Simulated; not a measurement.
Calculated with an electronic-structure code (gas phase, PBE0-D4/def2-TZVP geometries, no zero-point term in ΔE). CCSD(T)/CBS adds triple-zeta CCSD(T) − MP2 to the extrapolated MP2 energy (def2 sets, frozen cores). DFT in def2-TZVPP. Each species was taken in one conformer, which may not be the lowest.

`F[CH2][AlH][SiH3]` + `N=C(O)F` → `N=C(F)O[SiH3]` + `F[CH2][AlH2]`  (cleavage of the Si–Al bond)

`F[CH2][AlH][SiH3]`:

```xyz
10

F    -2.091   -0.119   -0.750
C    -1.302    1.024   -0.923
Al    0.502    0.785   -0.133
Si    1.041   -1.346    0.957
H    -1.255    1.237   -2.000
H    -1.839    1.870   -0.474
H     1.508    2.012   -0.257
H     2.429   -1.383    1.498
H     0.106   -1.604    2.089
H     0.899   -2.476   -0.006
```

`N=C(O)F`:

```xyz
6

N    -0.048    0.237   -1.039
C    -0.131   -0.145    0.147
O     0.662    0.237    1.134
F    -1.022   -0.999    0.629
H    -0.759   -0.185   -1.625
H     1.298    0.855    0.755
```

`N=C(F)O[SiH3]`:

```xyz
9

N    -0.454    0.750   -1.684
C    -0.315    1.243   -0.544
F    -0.495    2.538   -0.375
O    -0.002    0.706    0.629
Si    0.324   -0.920    0.866
H    -0.295   -0.252   -1.709
H     1.482   -1.313    0.028
H     0.621   -1.034    2.306
H    -0.866   -1.718    0.484
```

`F[CH2][AlH2]`:

Cartesian coordinates in Å:
```
F 0.711 -0.830 -1.549
C 0.519 -0.686 -0.171
Al -0.648 0.851 0.272
H 1.509 -0.590 0.296
H 0.106 -1.630 0.209
H -1.260 1.765 -0.867
H -0.938 1.120 1.811
```

```
       level  ΔE (eV)
     PBE0-D4    -0.37
     ωB97X-V    -0.55
        BLYP    -0.51
HF/CBS(def2)    -0.79
```

(1) What does CCSD(T)/CBS give? (Estimate.)

Largest T1 diagnostic among the species: 0.013.

Results:

(1) Computed: -0.58 eV. The listed levels differ from it by 0.21, 0.03, 0.07, -0.21 eV.

From BLYP to BHLYP (50 % exact exchange), in def2-TZVPP and without D4, ΔE moves by −0.14 eV. At CCSD(T), def2-SVP lies +0.16 eV from the extrapolated value and def2-TZVPP +0.02 eV.

CCSD(T)/CBS has its own doubt, a few kJ/mol and more with outer-core shells, so smaller differences from it don't rank the levels.

Wall-clock times of runs on species here (6 to 10 atoms): CCSD(T)/def2-SVP single point (4 runs), 0.8 to 12 s each; PBE0-D4/def2-TZVPP single point (4 runs), 1.2 to 7.5 s each; wB97X-V/def2-TZVPP single point (4 runs), 3.7 to 20 s each; PBE0-D4/def2-TZVP relaxation (4 runs), 11 to 96 s each; CCSD(T)/def2-TZVPP single point (4 runs), 15 s to 3 min each; PBE0-D4/def2-TZVP vibrational analysis (4 runs), 36 s to 3.4 min each. They ran on 2 threads of various Arm Neoverse and Intel Xeon processors. The hosts were shared, so the times are rough. The program was a development build.
